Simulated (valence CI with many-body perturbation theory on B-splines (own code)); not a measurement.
## Hyperfine factors and g values of Es⁵⁹⁺

Calculated by configuration interaction combined with many-body perturbation theory (CI+MBPT): four valence electrons over a frozen Dirac-Fock core [Kr], radial functions for each j: 9 s, 9 p, 10 d, 8 f, 5 g, 3 h, 1 i, with the one-electron correlation potential Σ1, the two-electron term Σ2, the three-electron term Σ3, Breit, model QED; selected CI, second order for the rest (own B-spline code, finite nucleus).

No measured spectrum was set against this ion. As an estimate, large intervals hold to a few tenths of a per cent, small ones and those within an open d or f shell to about a per cent. The list stops below the first excitations out of the core. Only levels of the ground parity were solved; by the run's estimate the other parity begins above the list, which can be wrong where configurations are misplaced.

A/g_I is the dipole constant over the nuclear g factor μ/I (μ in nuclear magnetons, uniformly magnetised nucleus), B/Q the quadrupole constant per barn. Both hold the static response of the core; the bare values leave it out. Large factors of s and p1/2 electrons are usually good to 5 to 10 %; those of open d and f shells near neutrality can be off by tens of per cent, and small factors of p3/2, d and f electrons come from cancelling terms and can be off by a factor of two or in sign, in half-filled shells by more. B is blank for J = 1/2, where it vanishes, and for nearly pure S terms. Energies count from the lowest level. Levels with J = 0 are left out.

Levels are named by their leading jj configuration (3d3/2^4 stands for four electrons in 3d with j = 3/2), which in mixed levels can hold well under half, so a name can repeat and another be missing. Letters in brackets count levels of one name in rising energy.

```tsv
Level	E (eV)	g	A/g_I (MHz)	A/g_I bare	B/Q (MHz/b)	B/Q bare
(4d3/2^3 4d5/2) J=1	79.43	1.492	-12000	-8770	14900	14200
(4d3/2^3 4d5/2) J=4	86.88	1.049	54100	54300	221	-586
(4d3/2^3 4d5/2) J=2	89.03	1.169	36500	37600	65500	63400
(4d3/2^3 4d5/2) J=3	90.71	1.089	48900	49400	51800	49900
(4d3/2^2 4d5/2^2) J=2 [a]	163.70	1.346	5850	8010	28700	27800
(4d3/2^2 4d5/2^2) J=4 [a]	166.21	1.131	42400	43200	-26500	-26100
(4d3/2^2 4d5/2^2) J=3 [a]	167.07	1.195	31500	32700	9790	9390
(4d3/2^2 4d5/2^2) J=5	169.43	1.082	48200	48600	45200	43400
(4d3/2^2 4d5/2^2) J=6	171.55	1.063	51900	52200	58500	56200
(4d3/2^2 4d5/2^2) J=1	172.50	1.022	60400	60500	11300	10800
(4d3/2^2 4d5/2^2) J=3 [b]	173.80	1.038	57200	57300	8350	8050
(4d3/2^2 4d5/2^2) J=4 [b]	174.82	1.032	55700	55700	-8450	-7860
(4d3/2^2 4d5/2^2) J=2 [b]	175.67	1.063	51500	51800	31000	30000
(4d3/2^2 4d5/2^2) J=2 [c]	183.02	0.955	69600	69100	-9960	-9790
(4d3/2^2 4d5/2^2) J=4 [c]	185.94	1.167	36700	37700	85800	82900
(4d3/2^2 4d5/2^2) J=2 [d]	193.81	1.077	51200	51600	-41900	-40400
```

The run behind this took 1.8 min of wall time on one thread of Intel Xeon 6975P-C (Granite Rapids). The host was shared with other jobs.
